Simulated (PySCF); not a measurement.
Two species compared at the same levels of theory.

First species: C₈H₆N₂S.
SMILES: `c1c(nns1)-c1ccccc1`

Second species: C6H15O2P.
Atom-mapped SMILES: `[CH3:1][O:2][CH2:3][P@:4]([CH3:5])(=[O:6])[CH:7]([CH3:8])[CH3:9]` (hydrogens: H10, H11, H12 on C1; H13, H14 on C3; H15, H16, H17 on C5; H18 on C7; H19, H20, H21 on C8; H22, H23, H24 on C9)

Levels: PBE0/pcSseg-1 for dipole moment, HOMO energy, LUMO energy and HOMO–LUMO gap; GFN2-xTB for rotational constant A and rotational constant C. Geometries: GFN2-xTB. All species are isolated and taken at one optimised geometry, non-relativistic unless stated; the electronic structure was computed with PySCF and density fitting.

The conformers computed, where there is a choice (atom-mapped SMILES and torsion angles):
- `[cH:1]1[cH:2][cH:3][c:4](-[c:5]2[cH:6][s:7][n:8][n:9]2)[cH:10][cH:11]1`: C3–C4–C5–C6 180°
- `[CH3:1][O:2][CH2:3][P@:4]([CH3:5])(=[O:6])[CH:7]([CH3:8])[CH3:9]`: C1–O2–C3–P4 -69°, O2–C3–P4–C5 -157°, C3–P4–C7–C8 -173°

Problem. Which has the higher rotational constant A?

Solution. The first: 3.387 GHz against 1.694 GHz, a difference of 1.693 GHz.

Problem. Which of the two has the higher dipole moment, and by how much?

Solution. The first: 3.35 D against 2.77 D, a difference of 0.58 D.

Problem. Which of the two has the higher HOMO–LUMO gap, and by how much?

Solution. The second: 7.91 eV against 5.17 eV, a difference of 2.74 eV.

Problem. Which has the higher LUMO energy?

Solution. The second: 1.06 eV against -1.78 eV, a difference of 2.84 eV.

Problem. Which has the higher HOMO energy?

Solution. The second: -6.85 eV against -6.95 eV, a difference of 0.10 eV.

Problem. Which of the two has the higher rotational constant C, and by how much?

Solution. The second: 0.936 GHz against 0.469 GHz, a difference of 0.467 GHz.

On the first: In atomic units the dipole is 1.32 e·bohr (1 au = 2.5417 D).

On the second: The dipole equals about 9.2 × 10⁻³⁰ C·m (1 D = 3.33564 × 10⁻³⁰ C·m).

Of two timed runs behind this (PBE0/pcSseg-1 NMR shielding; inputs of 17 to 24 atoms), the shorter took 46 s of wall time and the longer 2.6 min, on one thread of Arm Neoverse V1 (where recorded). Some hosts were shared with other jobs.
